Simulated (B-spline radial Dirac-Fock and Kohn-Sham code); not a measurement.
## Scattering functions of Cm²¹⁺

System: Cm²¹⁺, configuration [Xe] 4f14 5d7.

Level of theory: Dirac-Fock densities; a radial finite-basis atomic code. f₀ is the Fourier transform of the spherical electron density, S the Waller-Hartree incoherent function, and s = sin θ/λ.

```tsv
s (Å⁻¹)	f₀	S
0	75.000	0.000
0.07	74.561	0.363
0.08	74.427	0.472
0.1	74.109	0.731
0.12	73.724	1.042
0.15	73.025	1.598
0.18	72.190	2.250
0.21	71.228	2.984
0.26	69.376	4.349
0.31	67.263	5.839
0.37	64.473	7.711
0.45	60.497	10.239
0.54	55.939	13.028
0.65	50.605	16.306
0.79	44.592	20.274
0.95	38.943	24.474
1.15	33.386	29.043
1.38	28.320	33.358
1.67	23.220	37.853
2.01	18.827	42.416
2.43	15.457	47.353
2.93	13.150	52.262
3.54	11.044	56.746
```

f₀ starts at the number of electrons, 75, and has fallen to half at s ≈ 1.00 Å⁻¹. The sum of ⟨r²⟩ over the electrons is 12.24 bohr².

Values without a named source are computed, but for edge energies of neutral atoms, which are taken from tables.
